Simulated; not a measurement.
Species: Be III. Configuration: [He]. Method: scalar-relativistic Kohn-Sham, SCAN, spin-polarised, spherical densities, finite nucleus; meta-GGA in the generalised Kohn-Sham scheme; Fermi nuclear charge, rms radius 2.519 fm; computed with a radial shooting solver on a logarithmic mesh with Libxc functionals.

Radial electron density D(r) = 4 pi r^2 rho(r):

```
   r/bohr * D(r) (the largest magnitude, 3.88, reaches the edge; | marks zero)
  0.01465 |*
   0.0172 | *
  0.02002 | *
   0.0233 |  *
  0.02735 |   *
  0.03184 |    *
  0.03736 |     *
  0.04349 |       *
  0.05063 |          *
  0.05942 |             *
  0.06917 |                *
  0.08053 |                    *
   0.0945 |                         *
     0.11 |                              *
   0.1281 |                                    *
   0.1503 |                                          *
    0.175 |                                               *
   0.2053 |                                                   *
    0.239 |                                                      *
   0.2783 |                                                      *
   0.3266 |                                                    *
   0.3802 |                                               *
   0.4426 |                                        *
   0.5194 |                                *
   0.6046 |                       *
   0.7039 |               *
    0.826 |        *
   0.9616 |    *
    1.128 | *
    1.314 |*
    1.529 *
```

D(r) has 1 maximum, at r = 0.265 bohr.

Time and hardware: the calculation behind this took 0.07 s on one thread (processor not recorded).
